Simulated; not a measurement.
Relaxations of different proposals for one formula. Ge(CH3)4. Multiplicity 1 throughout.

Method: PBE0/def2-TZVP, restricted.

|  | start | first stationary point | final structure | point group | ΔE (kcal/mol) |
|---|---|---|---|---|---|
| A | tetrahedral | first-order saddle (tetrahedral; against the end: another conformation, C–Ge–C–H torsions 0/60° against 60°) | same bonds, tetrahedral | Td | 0.0 |
| B | seesaw | minimum | same bonds, tetrahedral | Td | 0.0 |
| C | square planar | saddle of order 2 or more (C2h; square planar; against the end: C–Ge 2.04 against 1.96 Å; sorted bond angles differing by up to 71°) | same bonds, tetrahedral | Td | 0.0 |
| D | trigonal monopyramidal | first-order saddle (tetrahedral; against the end: another conformation, C–Ge–C–H torsions 0/60° against 60°) | same bonds, tetrahedral | Td | 0.0 |
| E | square pyramidal with the centre at the apex | minimum | same bonds, tetrahedral | Td | 0.0 |

A symmetric start tends to keep its symmetry and may stop on a saddle point; such points were followed down their imaginary modes. ΔE is the electronic energy of the final structure above the lowest one found. Bonds are judged by distance (1.2 times the sum of covalent radii, 1.32 for bridging hydrogen, 1.5 where pieces are held stiffly; atoms across a flat four-ring of two O, N, S or halogen bridges, and doubly bridged s-block atoms, are not joined). These are local relaxations, not a global search.
